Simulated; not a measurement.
Start from `BN(C)C` and change one atom or group to get `B[N](C)[GeH3]`.

PBE0-D4/def2-TZVP geometries, multiplicity 1.

Scalar relativity is left out up to krypton.

| property | `BN(C)C` |
| --- | --- |
| zero-point energy (PBE0-D4/def2-TZVP) / kJ/mol | 275.3 |
| ideal-gas entropy at 298 K and 1 bar (rigid rotor, harmonic PBE0-D4/def2-TZVP) / J/(mol·K) | 289 |
| LUMO energy (PBE/def2-TZVPP) / eV | -0.76 |
| size of the dipole moment (B3LYP/def2-TZVPP) / D | 1.98 |
| LUMO energy (ωB97M-V/def2-TZVPP) / eV | 1.90 |
| HOMO–LUMO gap (PBE/def2-TZVPP) / eV | 5.46 |

Question: What does the change do to each property? (An estimate is asked.)

Answer: Computed: 
| property | `B[N](C)[GeH3]` | shift |
| --- | --- | --- |
| zero-point energy (PBE0-D4/def2-TZVP) / kJ/mol | 235.5 | -39.8 |
| ideal-gas entropy at 298 K and 1 bar (rigid rotor, harmonic PBE0-D4/def2-TZVP) / J/(mol·K) | 334 | 45 |
| LUMO energy (PBE/def2-TZVPP) / eV | -0.88 | -0.12 |
| size of the dipole moment (B3LYP/def2-TZVPP) / D | 1.71 | -0.27 |
| LUMO energy (ωB97M-V/def2-TZVPP) / eV | 1.84 | -0.06 |
| HOMO–LUMO gap (PBE/def2-TZVPP) / eV | 5.70 | 0.24 |

With PBE0 the HOMO falls by 0.37 eV and the LUMO falls by 0.10 eV, so the gap widens by about 0.27 eV. PBE moves the HOMO by -0.37 eV and ωB97M-V by -0.35 eV. Dipoles are sizes alone; their direction can turn.

B3LYP here is the variant with VWN-RPA as its local correlation; programs differ in this.

Positive LUMOs are unbound, so they and the gaps depend on the basis.

Wall-clock times of runs on species here (12 atoms): PBE0-D4/def2-TZVPP single point (2 runs), 4.4 to 6 s each on 2 threads; PBE0-D4/def2-TZVP vibrational analysis (2 runs), 63 s to 5 min each on 2 threads, plus one NVIDIA H100 GPU for one of the runs. The processor was AMD EPYC 7R13 (where recorded). Some hosts and some GPUs were shared, and the program was a development build.
